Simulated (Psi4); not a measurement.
Relaxed torsion scan: SMILES o1c(ccc1)-c1[nH]ccc1 (C8H7NO). Scanned: dihedral N3–C4–C5–O9; all other coordinates were relaxed at GFN2-xTB. Points at φ and −φ are mirror images.

Geometry of the scan point at -60° (Å):
```
17

C     -2.7566    -0.8293    -0.0574
C     -2.7772     0.4469     0.4378
N     -1.5018     0.9046     0.4845
C     -0.6550    -0.0507    -0.0019
C      0.7852     0.1117     0.0004
C      1.7697    -0.6937     0.5040
C      2.9986    -0.0967     0.1368
C      2.6764     1.0152    -0.5759
O      1.3434     1.1481    -0.6751
C     -1.4146    -1.1530    -0.3233
H     -3.6055    -1.4653    -0.2112
H     -3.6011     1.0516     0.7620
H     -1.2166     1.8255     0.7739
H      1.6275    -1.5863     1.0774
H      3.9821    -0.4495     0.3712
H      3.2789     1.7664    -1.0471
H     -1.0442    -2.0750    -0.7243
```

Level of theory: PBE-D3(BJ)/def2-SVP // GFN2-xTB in Psi4.

Scanned values (°): -165, -150, -135, -120, -105, -90, -75, -60, -45, -30, -15, 0, 15, 30, 45, 60, 75, 90, 105, 120, 135, 150, 165, 180.

Task: Locate the minima and the barriers on this grid.

Result: Lower than their neighbours: 0° (0.0 kJ/mol), 180° (4.9 kJ/mol). Higher than their neighbours: -90° (24.1 kJ/mol), 90° (24.1 kJ/mol). The whole profile spans 24.1 kJ/mol.
